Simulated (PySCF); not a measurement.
How methods differ on the ionisation energy of At⁷¹⁺

At⁷¹⁺ [Ne] 3s2 3p2 (3P) → At⁷²⁺ [Ne] 3s2 3p1 (2P), as a difference of total energies. Calculation: PySCF 2.14, in an even-tempered Gaussian basis (17 s from 23 bohr⁻², ratio 2.5; 12 p from 30 bohr⁻², ratio 2.5; 4 d from 110 bohr⁻², ratio 2.7; 4 f from 170 bohr⁻², ratio 2.7); scalar relativity by spin-free X2C-1e. Correlated levels: outer shells: 1s2 frozen; virtual orbitals above 40 to 60 times the deepest correlated orbital energy dropped. The calculations carry no spin-orbit coupling.

```csv
method,ionisation energy (eV)
UHF,8858.4
PBE0,8860.4
r2SCAN,8861.3
PW91,8861.7
BP86,8861.5
MP2 (outer shells),8859.2
SCS-MP2 (outer shells),8859.0
```

Q: Estimate what LDA gives.

A: 8858.8 eV, closest to SCS-MP2 (outer shells) among the rows shown.

Q: Estimate what PBE gives.

A: 8860.6 eV, closest to PBE0 among the rows shown.

Spin-orbit coupling is strong in these open shells (close to jj coupling). The scalar numbers leave it out and a first-order estimate fails, so it can dominate the gap to the real levels.

Breit and QED terms and the two-electron picture change are absent.

For comparison: 9330 ± 60 eV (theoretical estimate listed by NIST; NIST Atomic Spectra Database, ionization energies).
